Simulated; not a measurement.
Dispersion coefficients C6 (hartree bohr^6) between ground-configuration atoms and ions, from the Casimir-Polder integral (3/pi) of alpha_A(iw) alpha_B(iw). Calculated with a radial shooting solver on a logarithmic mesh with Libxc functionals: scalar-relativistic Kohn-Sham, LB94 model potential, spin-polarised, spherical densities, finite nucleus; open shells are filled with parallel spins first (spin-orbit coupling, left out, can overturn this in heavy ions); Fermi nuclear charge, rms radius of each element as measured or else 0.836 A^(1/3) + 0.57 fm. Response by self-consistent Sternheimer equations with the Hartree and adiabatic LDA kernel, the relativistic mass of each level held fixed and spin-orbit coupling left out. For heavy and open-shell atoms this level of theory can miss by tens of per cent.

\begin{tabular}{lrrrrrrr}
C6 & Zr & Zr+ & Zr2+ & Zr3+ & Zr4+ & Zr5+ & Zr6+ \\ \hline
Zr & 1158 &  &  &  &  &  &  \\
Zr+ & 647.1 & 367.5 &  &  &  &  &  \\
Zr2+ & 217.7 & 130.6 & 55.11 &  &  &  &  \\
Zr3+ & 123.1 & 75.95 & 34.69 & 22.63 &  &  &  \\
Zr4+ & 76.15 & 48.02 & 23.23 & 15.57 & 10.94 &  &  \\
Zr5+ & 62.73 & 39.64 & 19.28 & 12.97 & 9.138 & 7.637 &  \\
Zr6+ & 52.23 & 33.04 & 16.11 & 10.86 & 7.663 & 6.407 & 5.377 \\
\end{tabular}

Static polarisabilities (bohr^3): Zr ([Kr] 4d2 5s2) 92.44, Zr+ ([Kr] 4d2 5s1) 46.70, Zr2+ ([Kr] 4d2) 11.10, Zr3+ ([Kr] 4d1) 5.391, Zr4+ ([Kr]) 3.025, Zr5+ ([Ar] 3d10 4s2 4p5) 2.476, Zr6+ ([Ar] 3d10 4s2 4p4) 2.057. The combination rule 2 Ca Cb / ((alpha_b/alpha_a) Ca + (alpha_a/alpha_b) Cb) gives 46.57 for Zr-Zr6+, against 52.23 from the integral.

Timing: 7 timed runs behind this needed 0.75 to 1 s of wall time each (median 0.81 s), on one thread (processor not recorded).
